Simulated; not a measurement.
Values are calculated unless marked as measured or tabulated.
Species: Fm2+. Configuration: [Rn] 5f11 7p1 (not the ground configuration).

Code: a radial shooting solver on a logarithmic mesh with Libxc functionals. Model: Dirac Kohn-Sham, AM05, spin-unpolarised, spherical densities, point nucleus; open shells fill j = l - 1/2 first.

Energy parts (hartree):
| part | energy |
|---|---|
| total | -34906.1199 |
| kinetic | 45261.6564 |
| electron-nucleus | -92404.4483 |
| Hartree | 12781.3121 |
| exchange-correlation | -544.6401 |

Orbitals (lengths in bohr, moments of r in powers of bohr):
| orbital | occ. | eigenvalue (hartree) | <r^4> | <r> | <1/r> | <r^2> |
|---|---|---|---|---|---|---|
| 1s1/2 | 2 | -5236.536 | 1.232e-07 | 0.01197 | 144.9 | 0.0002041 |
| 2s1/2 | 2 | -1011.025 | 0.00001598 | 0.04938 | 37.33 | 0.002966 |
| 2p1/2 | 2 | -976.9577 | 8.906e-06 | 0.03950 | 37.14 | 0.002004 |
| 2p3/2 | 4 | -761.9946 | 0.00001970 | 0.05090 | 25.11 | 0.003161 |
| 3s1/2 | 2 | -262.3213 | 0.0005685 | 0.1293 | 13.40 | 0.01930 |
| 3p1/2 | 2 | -246.9441 | 0.0004751 | 0.1208 | 13.27 | 0.01719 |
| 3p3/2 | 4 | -196.3308 | 0.0008447 | 0.1412 | 10.07 | 0.02322 |
| 3d3/2 | 4 | -173.0099 | 0.0005225 | 0.1211 | 9.975 | 0.01723 |
| 3d5/2 | 6 | -163.2982 | 0.0006118 | 0.1270 | 9.394 | 0.01881 |
| 4s1/2 | 2 | -70.48498 | 0.01109 | 0.2789 | 5.742 | 0.08802 |
| 4p1/2 | 2 | -63.41786 | 0.01107 | 0.2760 | 5.619 | 0.08693 |
| 4p3/2 | 4 | -49.66802 | 0.01843 | 0.3150 | 4.521 | 0.1127 |
| 4d3/2 | 4 | -38.75358 | 0.01840 | 0.3085 | 4.350 | 0.1097 |
| 4d5/2 | 6 | -36.31714 | 0.02103 | 0.3197 | 4.145 | 0.1175 |
| 4f5/2 | 6 | -21.92088 | 0.01955 | 0.3023 | 3.908 | 0.1062 |
| 4f7/2 | 8 | -21.24396 | 0.02083 | 0.3076 | 3.831 | 0.1098 |
| 5s1/2 | 2 | -16.81654 | 0.1801 | 0.5664 | 2.609 | 0.3590 |
| 5p1/2 | 2 | -13.90804 | 0.2083 | 0.5836 | 2.492 | 0.3829 |
| 5p3/2 | 4 | -10.32754 | 0.3524 | 0.6655 | 2.069 | 0.4975 |
| 5d3/2 | 4 | -6.13387 | 0.5410 | 0.7271 | 1.851 | 0.6006 |
| 5d5/2 | 6 | -5.60483 | 0.6307 | 0.7549 | 1.768 | 0.6475 |
| 5f5/2 | 6 | -1.01924 | 3.706 | 1.053 | 1.263 | 1.344 |
| 5f7/2 | 5 | -0.94292 | 4.310 | 1.086 | 1.226 | 1.436 |
| 6s1/2 | 2 | -2.98508 | 4.243 | 1.241 | 1.090 | 1.719 |
| 6p1/2 | 2 | -2.10939 | 6.663 | 1.374 | 0.9709 | 2.121 |
| 6p3/2 | 4 | -1.53261 | 13.33 | 1.629 | 0.7923 | 2.984 |
| 7p1/2 | 1 | -0.49172 | 321.4 | 3.657 | 0.3425 | 14.91 |
| 7p3/2 | 0 | -0.41993 | 538.3 | 4.183 | 0.2976 | 19.46 |

The highest occupied level is 7p1/2 at -13.380 eV. Summed over all electrons, <r^2> = 63.36 bohr^2, which gives a Langevin (diamagnetic) susceptibility term of -50.2 x 10^-6 cm^3/mol.

Run on one thread of a shared host, so times are rough (Arm Neoverse V2): 0.27 s of CPU time, 0.27 s wall, 17 iterations on 2626 mesh points.
